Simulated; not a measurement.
Cost and result up the ladder for trans-Mn(NH3)2(malonaldehydate)2 (C6H12MnN2O4) (25 atoms). Charge 0, multiplicity 6. Geometry: PBE-D4/def2-SVP.

```xyz
25

C    -2.4592   -0.9062    1.4442
C    -2.3642    0.1790    2.3503
C    -1.6326    1.3661    2.0993
C     2.6466    0.8162   -1.4062
C     2.7641   -0.4061   -2.1081
C     1.8114   -1.4507   -2.0717
Mn   -0.0636    0.0701   -0.1862
N    -1.3049    1.0136   -1.8387
N     0.9271   -0.8117    1.6746
O    -1.8559   -1.0405    0.3384
O    -0.8889    1.6158    1.1046
O     1.7003    1.1918   -0.6497
O     0.7156   -1.4827   -1.4338
H    -0.8781    1.1481   -2.7643
H    -1.6160    1.9349   -1.5024
H    -2.1501    0.4407   -1.9658
H     0.2742   -0.8171    2.4720
H     1.7509   -0.2650    1.9579
H     1.2402   -1.7803    1.5288
H    -3.1493   -1.7392    1.7513
H    -2.9662    0.1327    3.2702
H    -1.7275    2.1715    2.8782
H     3.4986    1.5368   -1.5388
H     3.6651   -0.5580   -2.7215
H     2.0626   -2.3597   -2.6828
```

The program on 2 threads of AMD EPYC 7R13 on a shared host and a share (18 GiB) of an NVIDIA H100 80GB HBM3. Times are rough, and most runs start from the orbitals of an earlier one. ωB97X-V/def2-TZVP serves as the yardstick here, not as an exact answer. Differences are given only for rows in sets of like size (and for xTB, whose basis is part of the method), since another set adds its own error. Binding counts from free atoms at the same level (C triplet, Mn sextet, N quartet, O triplet, H doublet; other spins of the atoms weren't run), without zero-point energy or a counterpoise term.

Correlated methods freeze 17 core orbitals; core or outer-core shells of Mn are correlated, in sets that lack core-valence functions. Single mean-field runs in def2-TZVP are fitted with def2-universal-jkfit. No other spin state of charge 0 was run.

Correlated methods converge slowly with the basis.

```tsv
level	functions	wall time
PBE-D4/def2-SVP	259	8.5 s
PBE0-D4/def2-SVP	259	10 s
ωB97X-V/def2-TZVP	489	11 s
MP2/def2-TZVP	489	12 s
PBE0-D4/def2-TZVP	489	15 s
PBE-D4/def2-TZVP (with forces)	489	15 s
r2SCAN-D4/def2-TZVP	489	16 s
```

Q: Estimate what each level gives for the binding energy per atom (eV).

A: 
| level | binding energy per atom (eV) | difference from ωB97X-V/def2-TZVP (eV) |
| --- | --- | --- |
| PBE-D4/def2-SVP | 4.56 | – |
| PBE0-D4/def2-SVP | 4.41 | – |
| ωB97X-V/def2-TZVP | 4.32 | 0.00 |
| MP2/def2-TZVP | 4.25 | -0.07 |
| PBE0-D4/def2-TZVP | 4.34 | 0.02 |
| PBE-D4/def2-TZVP (with forces) | 4.48 | 0.16 |
| r2SCAN-D4/def2-TZVP | 4.35 | 0.03 |
